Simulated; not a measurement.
`C[SiH2][AsH2]` + `[SiH3][CH2][SnH2][SH]` → `[SiH3]C[AsH2]` + `C[SiH2][SnH2][SH]`  (redistribution)

Isolated molecules relaxed with PBE0-D4/def2-TZVP; ΔE leaves out vibrations. CBS: MP2 limit from def2 TZ/QZ plus the TZ coupled-cluster correction, frozen cores. DFT in def2-TZVPP. B3LYP here is the variant with VWN-RPA as its local correlation; programs differ in this. def2 core potentials past Kr. For As, Sn outer-core shells are correlated without core-valence functions, which leaves a few kJ/mol of doubt a bond. Scalar relativity is left out up to krypton. One conformer a species, not always the lowest.

`C[SiH2][AsH2]`:

Z-matrix (Å, degrees):
```
C
Si 1 1.872
H 1 1.092 2 110.8
H 1 1.093 2 110.6 3 119.9
H 1 1.092 2 110.8 3 -120.1
As 2 2.369 1 109.4 3 62.6
H 2 1.489 1 110.4 3 179.9
H 2 1.488 1 110.3 3 -60.8
H 6 1.523 2 92.2 1 -74.6
H 6 1.522 2 92.5 1 -167.0
```

`[SiH3][CH2][SnH2][SH]`:

```xyz
12

Si   -0.481   -1.670   -0.229
C    -1.099    0.068    0.074
Sn    0.395    1.588   -0.170
S     2.585    0.638    0.165
H     0.469   -2.077    0.839
H    -1.621   -2.629   -0.230
H     0.204   -1.757   -1.546
H    -1.906    0.305   -0.626
H    -1.505    0.154    1.085
H     0.428    2.163   -1.775
H     0.163    2.858    0.951
H     2.369    0.361    1.462
```

`[SiH3]C[AsH2]`:

```xyz
10

Si   -0.270   -1.205    0.112
C     0.228    0.465    0.785
As    0.363    1.888   -0.586
H    -0.356   -2.230    1.191
H     0.730   -1.660   -0.891
H    -1.599   -1.104   -0.547
H    -0.489    0.816    1.531
H     1.201    0.413    1.280
H    -0.956    1.561   -1.279
H     1.147    1.056   -1.597
```

`C[SiH2][SnH2][SH]`:

```xyz
12

C     1.388   -0.921   -0.960
Si    0.422   -0.897    0.643
Sn   -1.652    0.585    0.364
S    -0.853    2.710   -0.483
H     1.617    0.098   -1.277
H     2.326   -1.468   -0.839
H     0.811   -1.402   -1.753
H     1.233   -0.308    1.745
H     0.016   -2.269    1.057
H    -2.728    0.071   -0.859
H    -2.540    0.876    1.797
H    -0.041    2.925    0.565
```

```
             level  ΔE (kJ/mol)  difference from CCSD(T)/CBS
            PBE-D4         16.7                         -7.8
         r2SCAN-D4         21.4                         -3.1
           PBE0-D4         19.0                         -5.5
          B3LYP-D4         18.0                         -6.5
           ωB97X-V         21.1                         -3.4
           ωB97M-V         22.1                         -2.4
            B2PLYP         20.2                         -4.3
               PBE         15.9                         -8.6
            r2SCAN         21.2                         -3.3
              PBE0         18.3                         -6.2
             B3LYP         16.7                         -7.8
     HF/def2-TZVPP         20.4                         -4.1
    MP2/def2-TZVPP         25.6                          1.1
SCS-MP2/def2-TZVPP         23.5                         -1.0
   CCSD/def2-TZVPP         22.3                         -2.2
CCSD(T)/def2-TZVPP         23.0                         -1.5
     HF/def2-QZVPP         20.5                         -4.0
    MP2/def2-QZVPP         26.5                          2.0
SCS-MP2/def2-QZVPP         24.1                         -0.4
      HF/CBS(def2)         20.5                         -4.0
     MP2/CBS(def2)         27.1                          2.6
    CCSD/CBS(def2)         23.8                         -0.7
       CCSD(T)/CBS         24.5                            0
```

Largest T1 diagnostic among the species: 0.012.

CCSD(T)/CBS has its own doubt, a few kJ/mol and more with outer-core shells, so smaller differences from it don't rank the levels.

Wall times of runs on species here (10 to 12 atoms): PBE-D4/def2-TZVPP single point (4 runs), 2.8 to 3.7 s each; r2SCAN-D4/def2-TZVPP single point (4 runs), 5.5 to 8.5 s each; wB97X-V/def2-TZVPP single point (4 runs), 9 to 13 s each; wB97M-V/def2-TZVPP single point (4 runs), 13 to 20 s each; PBE0-D4/def2-TZVP relaxation (4 runs), 23 to 76 s each; CCSD(T)/def2-TZVPP single point (4 runs), 2.1 to 5.4 min each. They ran on 2 to 4 threads of Arm Neoverse V1 or Arm Neoverse V2. The hosts were shared, and the program was a development build.
